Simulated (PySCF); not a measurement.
Several molecules and their computed UV-vis stick spectra, shuffled. Method: TDDFT CAM-B3LYP/def2-SVPD, vertical, gas phase, core orbitals frozen in the response (PySCF). Geometries: GFN2-xTB; one conformer of each isolated species. Triplets are in the Tamm–Dancoff approximation.

A. `CN[C@@H]1C=C1C#N`
B. `c1ccc(cn1)N`
C. `FC(F)(F)COCCCl`
D. `O([Si@@H]([SiH3])F)[SiH2]C`

Lowest singlet levels (six at most, fewer where fewer were computed) with oscillator strengths:

1. 7.50 eV (f 0.003); 7.57 eV (f 0.005); 7.80 eV (f 0.005); 8.36 eV (f 0.022); 8.46 eV (f 0.038); 8.65 eV (f 0.037); T1 6.79 eV
2. 4.37 eV (f 0.001); 5.63 eV (f 0.084); 5.68 eV (f 0.045); 6.35 eV (f 0.003); 6.52 eV (f 0.002); 6.75 eV (f 0.001); T1 3.43 eV
3. 6.71 eV (f 0.031); 6.99 eV (f 0.036); 7.86 eV (f 0.027); 7.97 eV (f 0.004); 8.04 eV (f 0.018); 8.20 eV (f 0.041); T1 5.91 eV
4. 4.81 eV (f 0.068); 5.07 eV (f 0.004); 5.69 eV (f 0.061); 5.82 eV (f 0.126); 5.86 eV (f 0.004); 6.62 eV (f 0.000); T1 3.74 eV

Problem. Which spectrum belongs to which structure?

Solution. 1 = C, 2 = A, 3 = D, 4 = B.
- A: S1 at 4.37 eV, HOMO→LUMO (92%); Löwdin shares by element: HOMO nitrogen 57% or more, carbon 19% or more, hydrogen 5% or more (atoms not listed hold the other 19%); LUMO carbon 70% or more, nitrogen 19% or more; HOMO -8.39 and LUMO -0.75 eV.
- B: S1 at 4.81 eV, HOMO→LUMO (92%); Löwdin shares by element: HOMO carbon 44% or more, nitrogen 27% or more (atoms not listed hold the other 29%); LUMO carbon 52% or more, nitrogen 21% or more (atoms not listed hold the other 27%); HOMO -7.47 and LUMO 0.47 eV.
- C: S1 at 7.50 eV, HOMO-1→LUMO+1 (39%), HOMO-1→LUMO (26%), HOMO→LUMO (8%); Löwdin shares by element: HOMO oxygen 47%, chlorine 17%, carbon 15% or more (atoms not listed hold the other 21%); LUMO carbon 24% or more, chlorine 17%, oxygen 9% (atoms not listed hold the other 50%); HOMO -10.01 and LUMO 1.01 eV.
- D: S1 at 6.71 eV, HOMO→LUMO (85%); Löwdin shares by element: HOMO silicon 37% or more, oxygen 23%, hydrogen 9% or more (atoms not listed hold the other 31%); LUMO silicon 61% or more, hydrogen 20% or more (atoms not listed hold the other 19%); HOMO -9.57 and LUMO 0.50 eV.

Timing: 4 timed runs behind this (TDDFT CAM-B3LYP/def2-SVPD; inputs of 13 to 15 atoms) took 44 to 86 s of wall time each, on one thread of Arm Neoverse N1 or Intel Xeon at 2.7 GHz (where recorded). Some hosts were shared with other jobs, which can slow a run.
